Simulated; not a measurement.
Species: H I. Configuration: 2s1 (not the ground configuration). Method: Dirac Kohn-Sham, PBE, spin-unpolarised, spherical densities, point nucleus; computed with a radial shooting solver on a logarithmic mesh with Libxc functionals.

Unscreened Slater integrals over Kohn-Sham orbitals (hartree). Large and small components are both included. Empty in this configuration: 1s1/2.

integral,value
"F0(2s1/2,2s1/2)",0.15345
"F0(2s1/2,1s1/2)",0.21232
"G0(2s1/2,1s1/2)",0.020699
"F0(1s1/2,1s1/2)",0.68869

The run behind this needed 0.05 s of wall time on one thread of Arm Neoverse N1. The host was shared, so the time is rough.
